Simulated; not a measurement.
Results of a calculation; reference values are marked as such.
All-electron atom: O+ in [He] 2s2 2p3.

Code: a radial shooting solver on a logarithmic mesh with Libxc functionals. Model: Dirac Kohn-Sham, PBE, spin-unpolarised, spherical densities, point nucleus; open shells are shared between the two j in proportion to 2j + 1.

Energy parts (eV):
part                     energy
total                 -2024.473
kinetic                2022.590
electron-nucleus      -4698.905
Hartree                 864.972
exchange-correlation   -213.130

Orbitals (lengths in bohr, moments of r in powers of bohr; r(90%) holds 90 % of the orbital's charge):
| orbital | occ. | eigenvalue (eV) | <r> | r(90%) | <r^2> |
|---|---|---|---|---|---|
| 1s1/2 | 2 | -533.5516 | 0.1995 | 0.357 | 0.05376 |
| 2s1/2 | 2 | -39.6627 | 1.084 | 1.72 | 1.413 |
| 2p1/2 | 1 | -24.4783 | 1.109 | 1.89 | 1.571 |
| 2p3/2 | 2 | -24.4343 | 1.110 | 1.89 | 1.575 |

The highest occupied level is 2p3/2 at -24.434 eV. For comparison, the ionisation energy in NIST's Atomic Spectra Database is 35.121 eV (measured). In exact Kohn-Sham theory the highest level is minus the ionisation energy, but local and semilocal functionals leave it too shallow, through self-interaction and a potential that decays too fast; potentials with the right tail come closer.

Beside tabulated values, note that spin-unpolarised runs miss the spin-polarisation part of the exchange energy of open shells.

Cost: the run behind this took 0.07 s on one thread (processor not recorded).
